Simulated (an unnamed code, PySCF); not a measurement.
This unnamed-code input computes a BLYP/def2-TZVPD energy:

Unnamed-code input:
```yaml
crystal:
  periodic: [false, false, false]
  atoms:
    - {symbol: B, position_ang: [-0.00000000, -0.00000000, -0.19866434]}
    - {symbol: H, position_ang: [0.00000000, 0.00000000, 0.99332168]}
basis:
  gaussian:
    orbitals: def2-TZVPD
hamiltonian:
  xc: {name: BLYP}
magnetization: {spin_polarized: true, initial_magnetization: 2}
output: {forces: true}
```

### Question
Write the same calculation for PySCF and say what it gives.

### Answer

```python
from pyscf import gto, scf, dft

mol = gto.M(
    atom='''
    B    -0.00000000   -0.00000000   -0.19866434
    H     0.00000000    0.00000000    0.99332168
    ''',
    basis='def2-tzvpd',
    charge=0,
    spin=2,
    symmetry='C2v',
    verbose=4,
)

mf = dft.UKS(mol, xc='blyp').density_fit(auxbasis='def2-universal-jkfit')
mf.grids.level = 3
mf.conv_tol = 1e-9
mf.max_cycle = 100
mf.max_memory = 1500
mf.kernel()
if not mf.converged:
    mf = mf.newton()
    mf.kernel(mf.make_rdm1())
mf.analyze()
```
It gives -25.23874 Eh, and the unnamed code -25.23873 Eh, a difference of 0.01 mEh, from the treatment of integrals and grids.

This is an excited triplet: at this geometry the singlet lies 1.31 eV lower at CCSD(T)/CBS(aug-cc-pVTZ,aug-cc-pVQZ).
